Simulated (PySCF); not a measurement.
In(H)(OH)2(SH2) (H5InO2S), SMILES S.[OH][InH][OH] (of its parts, which are bonded in the computed structure), neutral, multiplicity 1.

Geometry: B3LYP-D3(BJ)/def2-SVP. The structure was generated by enumeration; whether it is a known compound was not checked. The def2 effective core potentials stand for the cores of In; spin–orbit coupling is left out. The values are those of a single conformer.

Two levels are set side by side: PBE/def2-TZVP (PySCF) and r2SCAN/def2-TZVP (PySCF). Same geometry, gas phase. Differences are taken from unrounded values.

```
quantity                     r2SCAN
---------------------------  ------
orbital gap (eV)               5.36
highest occupied level (eV)   -6.65
lowest empty level (eV)       -1.28
dipole moment (D)              2.38
mean polarisability (bohr³)    67.2
```

**Question.** What does PBE give, and how far is it from r2SCAN? (Estimate from the structure and the level; the computed values follow.)

**Answer.** 
```
quantity                       PBE  PBE minus r2SCAN
---------------------------  -----  ----------------
orbital gap (eV)              4.72             -0.64
highest occupied level (eV)  -6.32              0.32
lowest empty level (eV)      -1.61             -0.32
dipole moment (D)             2.24             -0.13
mean polarisability (bohr³)   69.7               2.5
```

Rough cost on one machine, each run with all the roots and properties that it gave: r2SCAN against PBE about 4 times.
